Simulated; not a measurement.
Reaction (redistribution): `C[O][SnH]([SH])[Cl]` + `C#C[SiH](F)Cl` → `[SH][SnH]([Cl])[Cl]` + `C#C[SiH](F)OC`

Computed with an electronic-structure code on PBE0-D4/def2-TZVP structures; ΔE is electronic, products minus reactants. CCSD(T)/CBS is the MP2 limit (def2-TZVPP, def2-QZVPP) plus CCSD(T) − MP2 in def2-TZVPP, frozen cores. Functionals use def2-TZVPP. Elements past krypton have def2 core potentials. For Sn outer-core shells are correlated without core-valence functions, which leaves a few kJ/mol of doubt a bond. One conformer a species, not always the lowest.

CCSD(T)/CBS gives -72.8 kJ/mol.

Question: Another level gave -73.2 kJ/mol. Which?
A. BHLYP-D4/def2-TZVPP
B. HF/def2-TZVPP
C. revPBE/def2-TZVPP
D. BLYP/def2-TZVPP

Answer: D. BLYP -73.2, revPBE -67.0, HF/def2-TZVPP -95.9, BHLYP-D4 -86.2 kJ/mol.

Largest T1 diagnostic among the species: 0.013.

From BLYP to BHLYP (50 % exact exchange), in def2-TZVPP and without D4, ΔE moves by −14.0 kJ/mol. Leaving LDA and LC-ωPBE aside and taking each functional with its dispersion term where it has one, the values, not all of them listed here, spread over 20.7 kJ/mol, from BHLYP-D4 to revPBE-D4. LDA lies −3.1 kJ/mol from PBE without D4.

CCSD(T)/CBS has its own doubt, a few kJ/mol and more with outer-core shells, so smaller differences from it don't rank the levels.

Wall-clock times of runs on species here (6 to 11 atoms): revPBE-D4/def2-TZVPP single point (4 runs), 1.3 to 6 s each on 2 to 4 threads; PBE0-D4/def2-TZVP vibrational analysis (4 runs), 50 s to 3.2 min each on 2 to 4 threads, plus one NVIDIA H100 GPU for one of the runs. They ran on AMD EPYC 7R13 or Arm Neoverse V1 (where recorded). Some hosts and some GPUs were shared with other jobs. The program was a development build.
